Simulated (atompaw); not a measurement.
# Pseudopotential generation for Pm (Z = 61): PAW (atompaw), LDA (PW92), scalar-relativistic.

* Element: promethium (Pm)
* Generator: atompaw 4.2.0.5
* Type: PAW
* Functional: LDA (PW92)
* Relativity: scalar-relativistic
* Frozen core: [Kr] 4d10
* Valence charge: 15
* Reference configuration: 4f4 5s2 5p6 5d0 6s0 6p0 (charge +3)
* Partial waves: 5s (bound): rc 1.55 bohr; 6s (bound, empty): rc 2.25 bohr; 5p (bound): rc 2.40 bohr; 6p (bound, empty): rc 2.40 bohr; 5d (bound, empty): rc 2.45 bohr; 5d channel at -0.9 Ry: rc 2.45 bohr; 4f (bound): rc 1.25 bohr; 4f channel at 1.2 Ry: rc 1.25 bohr
* Local potential: troulliermartins scheme with l = 4 at 0 Ry, radius 2.05 bohr
* Core correction: smooth core density matched at 1.85 bohr
* Augmentation charge: besselshape compensation charge, radius 2.15 bohr; PAW radius 2.45 bohr; waves and projectors: custom polynom vanderbiltortho

All-electron outer shells of the reference configuration (LDA (PW92), scalar-relativistic, ld1.x):

```json
{"shell": "4p", "level (eV)": "-267.43", "outermost node (bohr)": "0.31", "outermost maximum (bohr)": "0.58"}
{"shell": "4d", "level (eV)": "-153.62", "outermost node (bohr)": "0.29", "outermost maximum (bohr)": "0.60"}
{"shell": "5s", "level (eV)": "-69.52", "outermost node (bohr)": "0.70", "outermost maximum (bohr)": "1.27"}
{"shell": "5p", "level (eV)": "-49.24", "outermost node (bohr)": "0.75", "outermost maximum (bohr)": "1.42"}
{"shell": "4f", "level (eV)": "-31.99", "outermost node (bohr)": "–", "outermost maximum (bohr)": "0.62"}
{"shell": "5d", "level (eV)": "-24.47", "outermost node (bohr)": "0.85", "outermost maximum (bohr)": "1.89"}
{"shell": "6s", "level (eV)": "-21.64", "outermost node (bohr)": "1.65", "outermost maximum (bohr)": "2.97"}
{"shell": "6p", "level (eV)": "-16.51", "outermost node (bohr)": "1.90", "outermost maximum (bohr)": "3.50"}
```

Problem. Does this generation succeed?

Solution. No. atompaw 4.2.0.5 stopped with "atompaw: The overlap operator has at least one negative eigenvalue!": the overlap operator built from these waves and projectors is not positive definite.

Timing: the atompaw run behind this lasted 13 s of wall time on one thread (processor not recorded).
